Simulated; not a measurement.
(GaE)3 ring: PBE-D4/def2-SVP single points on relaxed structures, gas phase. Binding counts from free atoms in the multiplicity of their measured ground term, without zero-point energy. The structures are stationary points that may keep the symmetry of their start.

| species | atoms | state | geometry | HOMO (eV) | LUMO (eV) | gap (eV) | binding per atom (eV) | point group (within 0.1 Å) |
| --- | --- | --- | --- | --- | --- | --- | --- | --- |
| (HGaPH)3 ring (Ga3P3H6) | 12 | singlet | PBE0-D4/def2-SVP | -5.81 | -2.89 | 2.92 | 2.63 | Cs |
| (ClGaNMe)3 ring (C3H9Cl3Ga3N3) | 21 | singlet | PBE-D4/def2-SVP | -5.78 | -2.25 | 3.53 | 3.83 | – |

Question: Estimate the rows for (ClGaO)3 ring (Ga3Cl3O3) (singlet, PBE-D4/def2-SVP geometry).

Answer: 
```
                 species  atoms    state         geometry  HOMO (eV)  LUMO (eV)  gap (eV)  binding per atom (eV)  point group (within 0.1 Å)
(ClGaO)3 ring (Ga3Cl3O3)      9  singlet  PBE-D4/def2-SVP      -7.81      -3.44      4.37                   3.80                         D3h
```

The gap (eV) runs from 2.92 ((HGaPH)3 ring) to 4.37 ((ClGaO)3 ring).

Cost: 10 of the runs behind this (inputs of 9 to 21 atoms) needed 2.6 to 54 s of wall time each (median 8.8 s), on 2 to 4 threads of AMD EPYC 7R13 or Intel Xeon at 2.7 GHz, plus one NVIDIA H100 GPU for 4 of the runs. The hosts and some GPUs were shared, and the program was a development build.
